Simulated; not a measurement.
C8S⁺. Charge 1, multiplicity 2. Geometry PBE0-D4/def2-SVP; atoms count from 1.

```xyz
9

S    -0.8639    1.8271   -1.6248
C     0.2735    0.2310    1.7769
C     0.6356   -1.6674    0.6965
C    -0.4277    0.2241   -1.8628
C     0.4322   -1.7962   -0.5627
C    -0.5153    1.7295    0.0192
C     0.6481   -0.9855    1.8256
C    -0.1728    1.3113    1.1423
C    -0.0095   -0.8740   -1.4101
```

Another isomer (doublet) lies 1.11 eV lower at PBE0-D4/def2-TZVP; other spin states weren't run for this one.

(1) Estimate the Mulliken populations from the PBE0/def2-TZVP orbitals of the program.

(2) Where does the spin sit?

(3) And the Mayer bond orders between heavy atoms (over 0.3)?

Answers

(1) 
```csv
atom,charge (e),spin (α − β)
S1,0.32,-0.02
C2,0.18,-0.10
C3,0.11,-0.15
C4,0.05,0.51
C5,0.12,0.54
C6,-0.08,-0.05
C7,0.08,0.33
C8,0.16,0.13
C9,0.05,-0.20
```
Mulliken values depend strongly on the basis.

(2) Summed by element: S -0.02, C 1.02, of 1 unpaired in all. Largest on single atoms: C5 0.54, C4 0.51, C7 0.33.

(3) S1–C4 1.28 (1.68 Å); S1–C6 1.29 (1.68 Å); C2–C7 1.95 (1.27 Å); C2–C8 1.47 (1.33 Å); C3–C5 1.88 (1.28 Å); C3–C7 1.56 (1.32 Å); C4–C9 2.05 (1.26 Å); C5–C9 1.54 (1.33 Å); C6–C8 2.14 (1.25 Å).
